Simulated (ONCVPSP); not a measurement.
## Pseudopotential generation for radium (Ra): ONCV, PBE, scalar-relativistic.

| Quantity | Value |
| --- | --- |
| Element | radium (Ra) |
| Generator | ONCVPSP 4.0.1 |
| Type | optimised norm-conserving Vanderbilt (ONCV) |
| Functional | PBE |
| Relativity | scalar-relativistic |
| Frozen core | [Rn] |
| Valence charge | 2 |
| Reference configuration | 7s0.5 (charge +1.5) |
| Partial waves | 7s: rc 3.95 bohr, ncon 4, nbas 8, qcut 1.5 1/bohr, 2 projectors, debl 3 Ha; p scattering state at 0.44 Ha: rc 3.95 bohr, ncon 4, nbas 7, qcut 2.4 1/bohr, 1 projector; d scattering state at 0.14 Ha: rc 3.30 bohr, ncon 4, nbas 7, qcut 2.7 1/bohr, 3 projectors, debl 3.8 Ha |
| Local potential | polynomial inside 3.30 bohr (lpopt 3, dvloc0 2 Ha) |
| Core correction | Teter function fitted to the true core (icmod 2), fcfact 0.5 |

In the p channel the program set the typed energies aside and used 0.050 Ha. In the d channel the program set the typed energies aside and used 0.050, 3.850, 7.650 Ha.

All-electron outer shells of the reference configuration (PBE, scalar-relativistic, ld1.x):

```csv
shell,level (eV),outermost node (bohr),outermost maximum (bohr)
7s,-10.13,1.98,3.71
```

Results:

```
Cutoffs needed             : 2.3 Ha and 9.0 Ha (the cutoffs (Ha) at which the residual kinetic energy of the hardest occupied pseudo-wave falls to 1 and 0.1 mHa per electron) The cutoffs count occupied waves only; projector 2 of the d channel, the hardest unoccupied one, needs 27 Ha at the loose tolerance.
Ghost test                 : no bound ghost flagged; GHOST(+) flagged for s at 77.8 eV, s at 158.2 eV, s at 272.1 eV
Largest excitation error   : +160 meV (all-electron minus pseudo) for 7s1 7p1, out of 4 test configurations
rms error of d²Exc/dni dnj : 53.06 mHa without and 16.17 mHa with the model core
```

Generation and tests took about 6.7 s on one core of a shared server CPU.
